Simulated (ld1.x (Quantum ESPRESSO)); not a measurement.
zinc (Zn): TM pseudisation with LDA (PZ), scalar-relativistic reference atom.

ld1.x (Quantum ESPRESSO) 7.5 was run on this input:

```
&input
   title='Zn', zed=30., rel=1, dft='PZ', iswitch=3,
   config='[Ar] 3d10 4s2 4p0',
   nld=3, rlderiv=2.90, eminld=-3.0, emaxld=5.0, deld=0.02
 /
 &inputp
   pseudotype=2, tm=.true., lloc=0,
   nlcc=.false.,
   file_pseudopw='Zn.UPF', file_wfcaegen='ae.wfc', file_wfcncgen='nc.wfc', file_beta='beta', file_chi='chi'
 /
3
4P  2  1   0.00   0.00  2.65  2.65  0.0
3D  3  2  10.00   0.00  0.85  0.85  0.0
4S  1  0   2.00   0.00  2.00  2.00  0.0
 &test
   configts(1)='3d10 4s2 4p0'
 /
```

Command:

```bash
ld1.x < Zn.in > Zn.out
```

The program printed (shortened: banner, matrices, multipoles, cross overlaps and the repeated all-electron block are left out):

```
[... start of the log left out ...]
     Ekin =    3642.289282 Ry,    1821.144641 Ha,   49555.870230 eV
     Encl =   -8648.418389 Ry,   -4324.209195 Ha, -117667.726605 eV
     Eh   =    1557.020800 Ry,     778.510400 Ha,   21184.347187 eV
     Exc  =    -137.523841 Ry,     -68.761921 Ha,   -1871.107181 eV

     normalization and overlap integrals

     s(1S/1S) =  1.000000  <r> =   0.0504  <r2> =    0.0034  r(max) =   0.0329
     s(2S/2S) =  1.000000  <r> =   0.2266  <r2> =    0.0606  r(max) =   0.1894
     s(2P/2P) =  1.000000  <r> =   0.1985  <r2> =    0.0483  r(max) =   0.1513
     s(3S/3S) =  1.000000  <r> =   0.6823  <r2> =    0.5385  r(max) =   0.5908
     s(3P/3P) =  1.000000  <r> =   0.7141  <r2> =    0.6034  r(max) =   0.5908
     s(3D/3D) =  1.000000  <r> =   0.9120  <r2> =    1.1334  r(max) =   0.5620
     s(4S/4S) =  1.000000  <r> =   2.6302  <r2> =    8.1216  r(max) =   2.0882
     s(4P/4P) =  1.000000  <r> =   4.1466  <r2> =   21.1001  r(max) =   3.0383

     ------------------------ End of All-electron run ------------------------

     --------------------- Generating NC pseudopotential ---------------------

      Generating local pot.: lloc=0, matching radius rcloc =   2.0000

      Wfc   4P  rcut= 2.648  Using Troullier-Martins method

      Wfc   3D  rcut= 0.860  Using Troullier-Martins method

     ------------------- End of pseudopotential generation -------------------

     Computing logarithmic derivative in   2.90831

 %%%%%%%%%%%%%%%%%%%%%%%%%%%%%%%%%%%%%%%%%%%%%%%%%%%%%%%%%%%%%%%%%%%%%%%%%%%%%%
     Error in routine run_pseudo (1):
     Errors in PS-KS equation
 %%%%%%%%%%%%%%%%%%%%%%%%%%%%%%%%%%%%%%%%%%%%%%%%%%%%%%%%%%%%%%%%%%%%%%%%%%%%%%

     stopping ...
```

The run stopped because the pseudo-atom solver did not find the valence states with the expected number of nodes, which is the usual sign of a ghost state.

The run took about 0.43 s on one core of a shared server CPU.
